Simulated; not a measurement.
Harmonic frequencies (cm⁻¹) at PBE0-D4/def2-TZVP from the program: 30, 66, 91, 171, 194, 274, 315, 344, 398, 454, 500, 521, 671, 690, 773, 823, 854, 872, 887, 915, 937, 938, 950, 2192, 2206, 2217, 2227, 2234, 2243, 3921.

Each molecule was computed in one conformer, which needn't be the lowest.

**Question.** Which molecule is it?
A. `CN[SiH2]N`
B. `O[SiH](F)[SiH2][SiH3]`
C. `F[SiH]([SiH3])O[SiH3]`
D. `C[Si]1(Cl)CN1`

**Answer.** B.

Wall-clock times of runs on species here: PBE0-D4/def2-TZVP vibrational analysis (4 runs), 99 s to 3.5 min each. They ran on 4 threads of various AMD EPYC, Arm Neoverse and Intel Xeon processors. Shared hosts; development build.
